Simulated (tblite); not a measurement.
A tight-binding relaxation on `C(F)(S(=O)(=O)c1c2cccc(F)c2ccc1)(F)F`.

Computed with GFN2-xTB geometry optimisation, gas phase (tblite 0.8.0). Start geometry: from a force field or distance geometry. The input is one job of a driver script: a line of settings, then coordinates in Å.

Input:
```
{"job": {"kind": "relax", "xc": "GFN2-xTB", "basis": "xTB"}, "charge": 0, "multiplicity": 1}
O      2.026800    -1.867500    -1.629200
S      2.206100    -0.742700    -0.641900
O      3.382100     0.054100    -1.184900
C      0.855700     0.319000    -0.544500
C      1.074300     1.677100    -0.761200
C      0.028800     2.595600    -0.643100
C     -1.244200     2.219800    -0.288500
C     -1.453300     0.878100    -0.053700
C     -2.728800     0.480500     0.278900
F     -3.759100     1.344200     0.415000
C     -2.989800    -0.865500     0.490100
C     -1.984700    -1.810000     0.372900
C     -0.731000    -1.352500     0.043100
C     -0.414800    -0.030900    -0.191000
C      2.733800    -1.308600     0.941300
F      3.830700    -2.190000     0.848400
F      1.772300    -1.765700     1.796600
F      3.251400    -0.176400     1.593200
H      2.031700     2.071100    -1.043000
H      0.208000     3.661000    -0.814600
H     -2.011800     2.974500    -0.195800
H     -3.964900    -1.212500     0.757200
H     -2.184700    -2.843700     0.552100
H      0.053800    -2.089300    -0.090000
```

Output:
```
step      E/eV     max force
  0   -1546.42885    8.873
  1   -1547.63747    2.755
  2   -1547.82257    0.809
  3   -1547.90807    0.609
  4   -1547.97012    0.724
  5   -1547.98790    0.446
  6   -1548.00236    0.383
  7   -1548.01286    0.426
  8   -1548.02140    0.297
  9   -1548.02720    0.242
... (56 lines left out)
 66   -1548.08193    0.020
 67   -1548.08203    0.024
 68   -1548.08213    0.025
 69   -1548.08221    0.020
 70   -1548.08228    0.016
 71   -1548.08235    0.018
 72   -1548.08241    0.018
 73   -1548.08246    0.012
 74   -1548.08248    0.010
 75   -1548.08250    0.008
```

«max force» is the largest atomic force in eV/Å.

Question: From which step on does the largest force stay under 0.1 eV/Å, and how much energy is left to gain from there?

Answer: From step 36 (0.096 eV/Å), 16.2 meV above the end.

In short: energy lowered by 38.1 kcal/mol over 75 steps; largest atomic force 0.008 eV/Å at the end.

Question: Give the final coordinates.

Answer: 0.233 Å rms from the input after alignment:
```
atom  x, y, z in Å
O1     1.8860   -2.0849   -1.3137
S2     2.2350   -0.7870   -0.8297
O3     3.3220   -0.0919   -1.4395
C4     0.8451    0.3178   -0.6255
C5     1.1362    1.6468   -0.7677
C6     0.1448    2.6125   -0.5501
C7    -1.1146    2.2203   -0.1859
C8    -1.4296    0.8544   -0.0361
C9    -2.7203    0.4185    0.3383
F10   -3.6661    1.3551    0.5448
C11   -3.0344   -0.9010    0.4942
C12   -2.0428   -1.8655    0.2672
C13   -0.7750   -1.5036   -0.1009
C14   -0.4365   -0.1442   -0.2571
C15    2.7540   -1.0240    0.9891
F16    3.8458   -1.7637    1.1003
F17    1.7735   -1.6008    1.6884
F18    2.9854    0.1729    1.5334
H19    2.1369    1.9301   -1.0523
H20    0.3850    3.6576   -0.6642
H21   -1.8900    2.9494   -0.0038
H22   -4.0330   -1.1863    0.7838
H23   -2.2914   -2.9082    0.3858
H24   -0.0275   -2.2546   -0.2913
```

Question: How long does this job take on one thread of an Arm Neoverse V2, shared host?

Answer: About 1.0 s.
Labels such as C1 count atoms from 1, the log's own numbers from 0.
